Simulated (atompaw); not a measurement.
## Scattering properties, PAW (atompaw) potential for Np (Z = 93)

Np, PAW, made with atompaw 4.2.0.5 (LDA (PW92), scalar-relativistic). Core [Xe] 4f14 5d10, reference 5f4 6s2 6p6 6d1 7s1.5 7p0 (charge +0.5). Waves: 6s (bound): rc 2.15 bohr; 7s (bound): rc 2.60 bohr; 6p (bound): rc 2.65 bohr; 7p (bound, empty): rc 2.65 bohr; 6d (bound): rc 2.65 bohr; 6d channel at 1.3 Ry: rc 2.65 bohr; 5f (bound): rc 1.15 bohr; 5f channel at 0.2 Ry: rc 2.65 bohr. Local part: ultrasoft scheme with l = 4 at -0.5 Ry, radius 2.20 bohr. Core correction: smooth core density matched at 1.35 bohr. Augmentation charge: besselshape compensation charge, radius 2.30 bohr; PAW radius 2.65 bohr; waves and projectors: custom polynom gramschmidtortho.

The phase is arctan(r·u′/u) with u = r·R(r), unwrapped; energies in Ry, scanned from -6 to 5 Ry. A pole is an energy at which the radial function vanishes at the test radius. The pseudo phase is shifted by a multiple of π to meet the all-electron one at the reference energy, and phase errors are pseudo minus all-electron; the curves can meet again beyond the range given. Levels narrower than the energy grid can be missing from the lists of poles.

Q: For each channel, where are the poles, and over which energies does the pseudopotential scatter like the atom?

A:

| channel | radius (bohr) | reference energy (Ry) | poles, all-electron | poles, pseudo | unbroken range about the reference energy with phases within 0.05 rad | phase error 1 Ry above the reference energy (rad) |
| --- | --- | --- | --- | --- | --- | --- |
| s | 2.67 | -0.52 | -3.76, 3.86 | -3.76, 2.65 | below 2.1 | -0.024 |
| p | 2.67 | -0.24 | -1.49 | -1.49 | the whole range | -0.001 |
| d | 2.67 | -0.38 | 1.29 | 1.29 | below 4.4 | -0.000 |
| f | 2.67 | -0.54 | -0.36, 5.00 | -0.36, 2.71 | below 1.2 | -0.001 |

Phases in the s channel:

```tsv
E (Ry)	all-electron	pseudo
-6.00	1.380	1.379
-5.76	1.372	1.371
-5.52	1.362	1.362
-5.28	1.350	1.349
-5.04	1.334	1.333
-4.80	1.310	1.309
-4.56	1.268	1.268
-4.32	1.167	1.165
-4.08	0.403	0.400
-3.84	-1.485	-1.485
-3.60	-1.650	-1.651
-3.36	-1.707	-1.708
-3.12	-1.741	-1.741
-2.88	-1.766	-1.766
-2.64	-1.788	-1.789
-2.40	-1.810	-1.811
-2.16	-1.833	-1.834
-1.92	-1.859	-1.860
-1.68	-1.889	-1.889
-1.44	-1.925	-1.925
-1.20	-1.970	-1.970
-0.96	-2.029	-2.029
-0.72	-2.109	-2.109
-0.48	-2.226	-2.226
-0.24	-2.406	-2.407
0.00	-2.694	-2.697
0.24	-3.119	-3.133
0.48	-3.588	-3.612
0.72	-3.943	-3.971
0.96	-4.168	-4.197
1.20	-4.311	-4.341
1.44	-4.407	-4.439
1.68	-4.475	-4.511
1.92	-4.526	-4.567
2.16	-4.565	-4.615
2.40	-4.597	-4.661
2.64	-4.623	-4.710
2.88	-4.645	-4.779
3.12	-4.665	-4.924
3.36	-4.682	-5.833
3.60	-4.697	-7.455
3.84	-4.711	-7.655
4.08	-4.725	-7.726
4.32	-4.738	-7.766
4.56	-4.750	-7.793
4.80	-4.762	-7.813
```

The atompaw run behind this needed 9.9 s (wall time) on one thread (processor not recorded).
